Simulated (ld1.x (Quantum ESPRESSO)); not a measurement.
Bk (Z = 97): one change to a TM potential, before and after

Bk (Z = 97), norm-conserving Troullier–Martins (Kleinman–Bylander form), made with ld1.x (Quantum ESPRESSO) 7.5 (BLYP, fully relativistic). Core [Xe] 4f14 5d10 6s2, reference 5f8 6p6 6d0 7s0 7p0 (charge +3). Waves: 6p (bound): rc 2.25 bohr; 6d (bound, empty): rc 2.95 bohr; 5f (bound): rc 1.60 bohr; 7s (bound, empty): rc 2.25 bohr. Local part: the s channel. Core correction: a·sin(br)/r model core inside 0.85 bohr.

Open shells are filled in proportion to 2j + 1 (rel_dist='average').

Change: local potential all-electron potential smoothed inside 1.60 bohr (lloc = -2).

Cutoffs: the cutoffs (Ry, on a coarse ladder) from which the occupation-weighted sum of valence levels, in a spherical-Bessel basis at the reference potential, stays within 10 and 1 mRy of its value at 400 Ry; they do not see the model core or the augmentation charge, which bear on the density cutoff. Errors are all-electron minus pseudo energies relative to the spin-unpolarised reference configuration.

Task: What does the change do?

Result: The potential gets neither clearly harder nor softer (120 Ry and 180 Ry → 120 Ry and 180 Ry); both files keep a bound ghost (s); of the 7 tests that both files solve, the error grows in 0 and shrinks in 7 by more than 15 % and 0.3 meV (median size 456.3 → 58.2 meV); the range in which the s phases agree widens (upper end -1.4 → 0.6).

```tsv
quantity	base	changed
cutoff, loose	120 Ry	120 Ry
cutoff, tight	180 Ry	180 Ry
bound ghosts	s (extra level of the local part)	s
error for 5f9 6p6 6d0 7s2 7p0, meV [ΔE -42.98 eV]	-104	-72
error for 5f9 6p6 6d0 7s1 7p0, meV [ΔE -36.45 eV]	-276	-59
error for 5f9 6p6 6d0 7s0 7p0, meV [ΔE -24.13 eV]	-456	-45
error for 5f7 6p6 6d0 7s0 7p0, meV [ΔE 39.01 eV]	-527	-58
error for 5f9 6p6 6d0 7s1.5 7p0, meV [ΔE -40.40 eV]	-184	-66
error for 5f9 6p6 6d0 7s0 7p2, meV [ΔE -36.27 eV]	-793	+19
error for 5f9 6p6 6d0 7s0 7p1, meV [ΔE -32.28 eV]	-700	+3.1
s: phases at 3.22 bohr within 0.05 rad from the reference energy up to (Ry; the scan ends near 5)	-1.4	0.6
p1/2: phases at 3.22 bohr within 0.05 rad from the reference energy up to (Ry; the scan ends near 5)	-2.2	-1.7
p3/2: phases at 3.22 bohr within 0.05 rad from the reference energy up to (Ry; the scan ends near 5)	-1.6	-1.3
d3/2: phases at 3.22 bohr within 0.05 rad from the reference energy up to (Ry; the scan ends near 5)	0.1	0.2
d5/2: phases at 3.22 bohr within 0.05 rad from the reference energy up to (Ry; the scan ends near 5)	0.4	0.3
f5/2: phases at 3.22 bohr within 0.05 rad from the reference energy up to (Ry; the scan ends near 5)	-1.2	-0.4
f7/2: phases at 3.22 bohr within 0.05 rad from the reference energy up to (Ry; the scan ends near 5)	-1.2	-0.3
```

 A true bound ghost makes a file unfit for plane-wave use even where its test errors are small: the radial tests pick states by their node count and pass the ghost by.

Time and hardware: two timed runs behind this took 2.8 s of wall time each, on one thread (processor not recorded).
